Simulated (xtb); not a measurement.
The xtb input:
```
$ xtb mol.xyz --gfn 2 --chrg 1 --gbsa water --json

# file mol.xyz
4

F     -1.06955497    -1.29731150     0.03732072
Ge     0.00000000     0.00000000    -0.00000000
F      1.65849644    -0.27790088    -0.02276996
F     -0.58894146     1.57521237    -0.01455076
```

Problem. Give the partial charges in atom order at the level xtb with GFN2-xTB with GBSA(water).

Solution. F1 0.12, Ge2 0.65, F3 0.12, F4 0.12

Problem. Predict the HOMO-LUMO gap from GFN2-xTB with GBSA(water).

Solution. 4.07 eV
